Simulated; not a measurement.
Species: neutral tennessine. Configuration: [Rn] 5f14 6d10 7s2 7p5 (a chosen configuration; the ground configuration is not known).

All-electron calculation, Dirac Kohn-Sham, PBE, spin-unpolarised, spherical densities, point nucleus; open shells fill j = l - 1/2 first. Program: a radial shooting solver on a logarithmic mesh with Libxc functionals.

Energy parts (eV):
| part | energy |
|---|---|
| total | -1465063.72 |
| kinetic | 2315289.39 |
| electron-nucleus | -4269301.95 |
| Hartree | 510113.91 |
| exchange-correlation | -21165.08 |

Orbitals (lengths in bohr, moments of r in powers of bohr; <r^-3> diverges for s and p1/2; r(max) is where P^2 peaks; r(90%) holds 90 % of the orbital's charge):
| orbital | occ. | eigenvalue (eV) | <r^-3> | r(90%) | r(max) | small-component weight |
|---|---|---|---|---|---|---|
| 1s1/2 | 2 | -219134.0 | - | 0.0171 | 0.004490 | 2.37e-01 |
| 2s1/2 | 2 | -45617.07 | - | 0.0593 | 0.03120 | 5.92e-02 |
| 2p1/2 | 2 | -44169.62 | - | 0.0497 | 0.01965 | 5.92e-02 |
| 2p3/2 | 4 | -29986.53 | 88000 | 0.0692 | 0.03281 | 4.26e-02 |
| 3s1/2 | 2 | -12343.66 | - | 0.146 | 0.09106 | 2.07e-02 |
| 3p1/2 | 2 | -11721.38 | - | 0.139 | 0.08270 | 2.07e-02 |
| 3p3/2 | 4 | -8258.576 | 24470 | 0.174 | 0.1080 | 1.57e-02 |
| 3d3/2 | 4 | -7437.970 | 4446 | 0.154 | 0.08130 | 1.56e-02 |
| 3d5/2 | 6 | -6890.899 | 2834 | 0.162 | 0.08723 | 1.47e-02 |
| 4s1/2 | 2 | -3614.382 | - | 0.301 | 0.2026 | 8.16e-03 |
| 4p1/2 | 2 | -3323.165 | - | 0.299 | 0.1974 | 8.03e-03 |
| 4p3/2 | 4 | -2321.383 | 7329 | 0.364 | 0.2433 | 6.13e-03 |
| 4d3/2 | 4 | -1917.955 | 1314 | 0.359 | 0.2293 | 5.89e-03 |
| 4d5/2 | 6 | -1767.117 | 804.5 | 0.375 | 0.2405 | 5.53e-03 |
| 4f5/2 | 6 | -1239.687 | 222.0 | 0.355 | 0.1953 | 5.17e-03 |
| 4f7/2 | 8 | -1194.669 | 199.0 | 0.362 | 0.2000 | 5.02e-03 |
| 5s1/2 | 2 | -988.8609 | - | 0.580 | 0.4018 | 3.17e-03 |
| 5p1/2 | 2 | -859.3671 | - | 0.593 | 0.4054 | 3.04e-03 |
| 5p3/2 | 4 | -563.1578 | 2163 | 0.717 | 0.4898 | 2.26e-03 |
| 5d3/2 | 4 | -389.3201 | 356.2 | 0.763 | 0.5025 | 2.01e-03 |
| 5d5/2 | 6 | -349.4853 | 213.4 | 0.798 | 0.5248 | 1.87e-03 |
| 5f5/2 | 6 | -141.3772 | 46.42 | 0.924 | 0.5519 | 1.44e-03 |
| 5f7/2 | 8 | -132.2520 | 40.97 | 0.946 | 0.5634 | 1.39e-03 |
| 6s1/2 | 2 | -206.1991 | - | 1.15 | 0.7807 | 1.03e-03 |
| 6p1/2 | 2 | -157.3413 | - | 1.22 | 0.8152 | 9.18e-04 |
| 6p3/2 | 4 | -88.0939 | 476.3 | 1.53 | 1.003 | 6.05e-04 |
| 6d3/2 | 4 | -33.3141 | 57.37 | 1.91 | 1.150 | 4.09e-04 |
| 6d5/2 | 6 | -27.1110 | 32.52 | 2.05 | 1.215 | 3.61e-04 |
| 7s1/2 | 2 | -24.1323 | - | 2.68 | 1.672 | 2.08e-04 |
| 7p1/2 | 2 | -12.2005 | - | 3.24 | 1.891 | 1.45e-04 |
| 7p3/2 | 3 | -4.5237 | 41.80 | 4.81 | 2.596 | 6.43e-05 |

The highest occupied level is 7p3/2 at -4.524 eV. Summed over all electrons, <r^2> = 97.84 bohr^2, which gives a Langevin (diamagnetic) susceptibility term of -77.5 x 10^-6 cm^3/mol.

Time and hardware: the calculation behind this took 3.3 s on one thread (processor not recorded).
